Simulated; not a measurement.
Reactions of `FC(F)=CC(F)F`.

Computed with an electronic-structure code on PBE0-D4/def2-TZVP structures; ΔE is electronic, products minus reactants. CBS: MP2 limit from def2 TZ/QZ plus the TZ coupled-cluster correction, frozen cores. This one scheme is used for every species, atoms too. Double bonds are as drawn, so ΔE can hold a change between cis and trans. Open shells (•) are unrestricted, without spin–orbit coupling. Spin–orbit coupling would lower the free atoms: a little for C, F. One conformer a species, not always the lowest.

Task: Order these by ΔE at CCSD(T)/CBS, lowest first. (Estimate.)
A. `FC(F)=CC(F)F` → 3 C• + 4 F• + 2 H•
B. `FC(F)=CC(F)F` + `OC(F)CF` → `FCC(F)OC(F)F` + `C=C(F)F`
C. `FC(F)=CC(F)F` → `F[C]F` + `C=C(F)F`
D. `FC(F)=CC(F)F` → `FC=C(F)F` + `[CH]F`
E. `FC(F)=CC(F)F` + H₂ → `F/C=C/C(F)F` + H–F
F. `FC(F)=CC(F)F` + `C=CC` → `C/C=C/C(F)F` + `C=C(F)F`
G. `FC(F)=CC(F)F` + HCl → `FC(F)=CCl` + `FCF`
H. `FC(F)=CC(F)F` + H–F → `FC=C(F)F` + `FCF`

Result: E (-0.90 eV), F (-0.12 eV), B (+0.05 eV), G (+0.61 eV), H (+1.01 eV), C (+2.55 eV), D (+4.58 eV), A (+39.07 eV).

Largest T1 diagnostic: 0.018, for `[CH]F`.

Wall times of runs on species here: PBE0-D4/def2-TZVP vibrational analysis (14 runs), 0.15 s to 2.9 min each. They ran on 2 to 4 threads of various AMD EPYC, Arm Neoverse and Intel Xeon processors (where recorded). Some shared hosts; development build.
